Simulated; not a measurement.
Problem. Charge is removed step by step from the 1s down level of Ni+, starting from 1s(up 1, down 1) 2s2 2p6 3s2 3p6 3d9. All-electron calculation, scalar-relativistic Kohn-Sham, PBE, spin-polarised, spherical densities, point nucleus; open shells are filled with parallel spins first. Program: a radial shooting solver on a logarithmic mesh with Libxc functionals. At the starting occupation the eigenvalue is -8215.6 eV. Estimate the energy to remove one whole electron from this level, the eigenvalue at the end, and how far E(n) bends from a straight line.

Solution. Delta-SCF 8351.6 eV; final eigenvalue -8462.7 eV; the deviation from the straight line is -32.578 eV at 0.5 electron removed, the largest on the grid computed. Slater's transition state (half an electron removed) gives 8358.6 eV. Integrating minus the eigenvalue over the occupation (Janak's theorem) gives 8353.3 eV. In this scalar-relativistic scheme the density is built from large components alone, so the theorem holds only approximately. The mean slope of the eigenvalue, de/dn, is 247 eV per electron.

Cost: 11 timed runs behind this took 0.21 to 0.25 s of wall time each (median 0.23 s), on one thread of Arm Neoverse N1. The hosts were shared, so the times are rough.
